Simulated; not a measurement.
The numbers below are computed, except where a source is named.
Task: Ra3+, configuration [Hg] 6p5. Level of theory: scalar-relativistic Kohn-Sham, PBEsol, spin-unpolarised, spherical densities, finite nucleus; Fermi nuclear charge, rms radius 5.7211 fm (a radial shooting solver on a logarithmic mesh with Libxc functionals). Some entries of the table are withheld. Estimate them.

| orbital | occ. | eigenvalue (eV) | <r> (bohr) |
|---|---|---|---|
| 1s | 2 | -104110.8 | 0.01457 |
| 2s | 2 | -19156.28 | 0.06122 |
| 2p | 6 | (1) | 0.05640 |
| 3s | 2 | -4770.520 | 0.1579 |
| 3p | 6 | -3927.251 | 0.1611 |
| 3d | 10 | -3142.474 | (2) |
| 4s | 2 | (3) | (4) |
| 4p | 6 | -912.4730 | 0.3688 |
| 4d | 10 | -616.8633 | 0.3843 |
| 4f | 14 | -297.2832 | 0.3877 |
| 5s | 2 | -266.7159 | 0.7315 |
| 5p | 6 | -184.1016 | 0.8251 |
| 5d | 10 | -93.5890 | (5) |
| 6s | 2 | -58.4304 | 1.645 |
| 6p | 5 | -39.1035 | 1.992 |

Result: 
(1) 2p eigenvalue (eV): -16156.25
(2) 3d <r> (bohr): 0.1463
(3) 4s eigenvalue (eV): -1188.565
(4) 4s <r> (bohr): 0.3440
(5) 5d <r> (bohr): 0.9934

Timing: the run behind this took 0.15 s (wall time) on one thread (processor not recorded).
